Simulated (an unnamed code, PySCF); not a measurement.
Energy difference R1 + R2 → P1, each structure at its B3LYP-D3(BJ)/def2-TZVP stationary point, reached from a drawn start (curvature not checked).
R1, SiF4 (SMILES F[Si](F)(F)F) (charge 0, multiplicity 1):
```xyz
5

F      1.537    -0.162     0.264
Si     0.000     0.000     0.000
F     -0.310     1.488    -0.383
F     -0.796    -0.383     1.295
F     -0.430    -0.943    -1.176
```
R2: H2O (SMILES O), charge 0, multiplicity 1.
P1, F4H2OSi (SMILES F[Si](F)(F)F.O) (charge 0, multiplicity 1):
```xyz
8

F      2.6180    -0.2167     0.5641
Si     1.0969    -0.1438     0.1574
F      0.7728     1.3775    -0.0684
F      0.2882    -0.7444     1.3640
F      0.9333    -0.9890    -1.1497
O     -1.6466     0.0405    -0.5008
H     -1.8881     0.9678    -0.5998
H     -2.1744    -0.2920     0.2333
```

P less R. No zero-point or thermal terms. One arrangement of each flexible species, with no search for the lowest. No counterpoise correction.

Correlated levels freeze the cores. CBS(a, b) extrapolates the correlation energy as X⁻³ and adds the Hartree–Fock energy of set b.

Codes used: unnamed code; PySCF for the D3/D4 terms. Each number belongs to the level named beside it.

PBE/def2-TZVPPD gives -2.69 kcal/mol for the reaction energy.

**Question.** Where do these levels fall relative to PBE: PBE-D3(BJ)/def2-TZVPPD, r2SCAN/def2-TZVPPD, B3LYP/def2-TZVPPD, wB97M-V/def2-TZVPPD, B2PLYP/def2-TZVPPD, MP2/CBS(aug-cc-pV(T+d)Z, aug-cc-pV(Q+d)Z), MP2/CBS(aug-cc-pV(T+d)Z, aug-cc-pV(Q+d)Z) + ΔCCSD(T)/aug-cc-pV(T+d)Z.

**Answer.** Each level's reaction energy less PBE's: PBE-D3(BJ)/def2-TZVPPD -1.02; r2SCAN/def2-TZVPPD -1.72; B3LYP/def2-TZVPPD 0.59; wB97M-V/def2-TZVPPD -1.73; B2PLYP/def2-TZVPPD -0.23; MP2/CBS(aug-cc-pV(T+d)Z, aug-cc-pV(Q+d)Z) -0.93; MP2/CBS(aug-cc-pV(T+d)Z, aug-cc-pV(Q+d)Z) + ΔCCSD(T)/aug-cc-pV(T+d)Z -1.36 kcal/mol. 1 of 7 lie above PBE; the widest gap is to wB97M-V/def2-TZVPPD, with r2SCAN/def2-TZVPPD practically tied.
